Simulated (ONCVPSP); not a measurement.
## PBE ONCV dataset for promethium, scalar-relativistic all-electron reference.

```json
{
  "Element": "Pm",
  "Generator": "ONCVPSP 4.0.1",
  "Type": "optimised norm-conserving Vanderbilt (ONCV)",
  "Functional": "PBE",
  "Relativity": "scalar-relativistic",
  "Frozen core": "[Kr] 4d10 4f4",
  "Valence charge": "11",
  "Reference configuration": "5s2 5p6 5d1 (charge +2)",
  "Partial waves": "5s: rc 1.85 bohr, ncon 4, nbas 7, qcut 7.8 1/bohr, 2 projectors, debl 3.2 Ha; 5p: rc 2.00 bohr, ncon 3, nbas 6, qcut 7.9 1/bohr, 2 projectors, debl 2.5 Ha; 5d: rc 3.15 bohr, ncon 3, nbas 8, qcut 5.7 1/bohr, 1 projector",
  "Local potential": "polynomial inside 1.45 bohr (lpopt 5, dvloc0 4 Ha)",
  "Core correction": "Teter function, fcfact 4.75, rcfact 1.5"
}
```

All-electron outer shells of the reference configuration (PBE, scalar-relativistic, ld1.x):

```tsv
shell	level (eV)	outermost node (bohr)	outermost maximum (bohr)
5p	-38.59	0.75	1.44
4f	-20.79	–	0.62
5d	-15.10	0.85	1.97
```

Question: Is a potential produced?

Answer: No. ONCVPSP 4.0.1 stopped with "ERROR pspot: first pseudo wave function has node, program will stop": the optimised pseudo-wave of the first projector has a node, so the radial equation cannot be inverted for a potential. It happened in the s channel.

The ONCVPSP run behind this lasted 0.25 s of wall time on one thread (processor not recorded).
